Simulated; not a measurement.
Question: These are the eigenvalues of the occupied orbitals of an atom or ion with whole-number occupations (eV). All-electron calculation, scalar-relativistic Kohn-Sham, r2SCAN, spin-polarised, spherical densities, finite nucleus; meta-GGA in the generalised Kohn-Sham scheme; Fermi nuclear charge, rms radius of each element as measured or else 0.836 A^(1/3) + 0.57 fm. Program: a radial shooting solver on a logarithmic mesh with Libxc functionals.

| orbital | eigenvalue |
|---|---|
| 1s up | -99998.43 |
| 1s down | -99997.80 |
| 2s up | -19353.81 |
| 2s down | -19353.67 |
| 2p up | -16617.03 |
| 2p down | -16616.65 |
| 3s up | -5785.231 |
| 3s down | -5784.983 |
| 3p up | -5006.642 |
| 3p down | -5006.303 |
| 3d up | -4265.065 |
| 3d down | -4264.705 |
| 4s up | -2282.381 |
| 4s down | -2281.828 |
| 4p up | -2006.930 |
| 4p down | -2006.410 |
| 4d up | -1715.993 |
| 4d down | -1715.356 |
| 5s up | -1149.080 |
| 5s down | -1145.802 |
| 5p up | -1037.583 |
| 5p down | -1034.279 |

Which element is it, and in what charge state? The configuration may be excited. Open shells, if any, are filled with parallel spins first.

Answer: Z = 86, radon, charge +33: Rn33+ in [Kr] 4d10 5s2 5p5. The list shows which subshells hold electrons but not how many an open one holds; the 1s level, -3674.9 hartree, gives Z - s = 85.7 by -(Z - s)^2/2, which with screening and relativity narrows Z to a few neighbours, and the depths of the outer levels then fix element, charge and occupations together.

The calculation behind this took 0.19 s on one thread (processor not recorded).
